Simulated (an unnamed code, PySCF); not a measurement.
System: hydrogen fluoride with 1 H2O, sum formula H₃OF, net charge 0, singlet state. SMILES: F.O
Geometry from a B3LYP-D3(BJ)/def2-TZVP (unnamed code) optimisation:
```xyz
5

F      0.4907     0.3324    -1.2712
H      0.0969     0.1289    -0.4371
O     -0.5016    -0.2696     1.0929
H     -0.3958    -1.1993     1.3235
H     -0.1045     0.2356     1.8112
```
Charge 0, spin multiplicity 1.

Quantity: vertical ionisation energy (to the doublet state of charge +1; each state is the SCF solution reached for its spin), in eV. Cores are frozen in the correlated levels unless marked. UHF or UKS for open shells. Spin-orbit coupling is left out. Non-relativistic. CBS marks a two-point X^-3 extrapolation of the correlation energy; Hartree-Fock from the larger set. [CCSD(T)-MP2]/basis is that difference in the basis named.

```json
[
 {"level": "HF/aug-cc-pVDZ", "program": "unnamed code", "vertical ionisation energy (eV)": "12.29"},
 {"level": "HF/aug-cc-pVQZ", "program": "unnamed code", "vertical ionisation energy (eV)": "12.25"},
 {"level": "HF/def2-QZVPPD", "program": "unnamed code", "vertical ionisation energy (eV)": "12.25"},
 {"level": "PBE0/def2-TZVPD", "program": "unnamed code", "vertical ionisation energy (eV)": "13.22"},
 {"level": "wB97X-V/def2-TZVPD", "program": "unnamed code", "vertical ionisation energy (eV)": "13.55"},
 {"level": "MP2/aug-cc-pVDZ", "program": "unnamed code", "vertical ionisation energy (eV)": "13.91"},
 {"level": "MP2/def2-SVPD", "program": "unnamed code", "vertical ionisation energy (eV)": "13.97"},
 {"level": "MP2/aug-cc-pVTZ", "program": "unnamed code", "vertical ionisation energy (eV)": "14.06"},
 {"level": "MP2/def2-TZVPPD", "program": "unnamed code", "vertical ionisation energy (eV)": "14.02"},
 {"level": "RI-MP2/def2-TZVPPD", "program": "unnamed code", "vertical ionisation energy (eV)": "14.02"},
 {"level": "RI-MP2/CBS(aug-cc-pVTZ,aug-cc-pVQZ)", "program": "unnamed code", "vertical ionisation energy (eV)": "14.18"},
 {"level": "RI-MP2/CBS(def2-TZVPPD,def2-QZVPPD)", "program": "unnamed code", "vertical ionisation energy (eV)": "14.17"},
 {"level": "SCS-MP2/aug-cc-pVDZ", "program": "unnamed code", "vertical ionisation energy (eV)": "13.79"},
 {"level": "CCSD(T)/aug-cc-pVDZ", "program": "unnamed code", "vertical ionisation energy (eV)": "13.67"},
 {"level": "RI-MP2/CBS(aug-cc-pVTZ,aug-cc-pVQZ)+[CCSD(T)-MP2]/aug-cc-pVTZ", "program": "unnamed code", "vertical ionisation energy (eV)": "13.94"}
]
```

For comparison, minus the highest occupied orbital energy (PySCF): 10.53 eV at PW6B95/def2-TZVPD, 9.24 eV at TPSSh/def2-TZVPD, 8.44 eV at BP86/def2-TZVPD.
